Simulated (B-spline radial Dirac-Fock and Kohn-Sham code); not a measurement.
# Binding energies of Mt⁸⁷⁺

System: meitnerium as Mt⁸⁷⁺ in the configuration [Ar] 3d4 (predicted ground configuration); nuclear rms radius 6.0196 fm (A = 277).

Input of the calculation (task.json; shells as n, l, electrons):

```json
{"items": [{
  "Z": 109,
  "q": 87,
  "cfg": [[1, 0, 2], [2, 0, 2], [2, 1, 6], [3, 0, 2], [3, 1, 6], [3, 2, 4]],
  "A": 277,
  "rrms": 6.0196,
  "do": ["binding"]
}]}
```

Run with: `python xray_run.py task.json out`

Calculated with a radial B-spline solver, using multi-electron Dirac-Fock with separately optimised hole states, Breit and Lamb-shift corrections added in first order. Correlation energy is missing from these numbers. Energies are counted from the vacuum level.

All terms are in eV, carry their sign (relaxation lowers the binding energy) and add up to the binding energy; ⟨r⟩ is the mean radius of the orbital in the initial state.

```
  subshell  −ε (Koopmans)  relaxation    Breit  self-energy  vacuum polarisation  binding energy  ⟨r⟩ (bohr)
    K (1s)       186737.3      -58.51  -884.82      -715.96               237.72        185315.7       0.010
   L1 (2s)        43769.9      -16.00  -121.66      -135.89                45.15         43541.5       0.042
L2 (2p1/2)        42782.8      -21.55  -200.81       -27.81                10.33         42542.9       0.033
L3 (2p3/2)        33375.6      -13.91   -86.69       -13.17                -1.00         33260.8       0.046
   M1 (3s)        16645.8       -2.31   -29.90       -34.28                11.76         16591.1       0.108
M2 (3p1/2)        16222.7       -3.08   -48.35        -8.40                 3.11         16166.0       0.100
M3 (3p3/2)        13745.0       -1.85   -20.65        -4.66                -0.27         13717.5       0.120
 M4,5 (3d)        12957.6       -2.48   -14.36         0.37                -0.29         12940.9       0.107
```

For the deepest level, K (1s), the Breit terms make up -0.477 % of the binding energy, QED -0.258 % and orbital relaxation -0.032 %.

Spin-orbit splittings: 2p 9282.1 eV, 3p 2448.5 eV.

Going to the tabulated ground configuration of the next ion removes an electron from M4,5 (3d), computed at 12940.9 eV. NIST lists 13200 ± 250 eV as the ionisation energy of this species (theoretical), +259.14 eV from the computed value. Where a p, d or f shell is open in either ion the computed value averages over both j values and all terms, while the table refers to the lowest levels; that difference holds spin-orbit splitting (largest in heavy or highly charged ions), term energies where several electrons share open shells, and correlation, and it can reach 10 % or more.
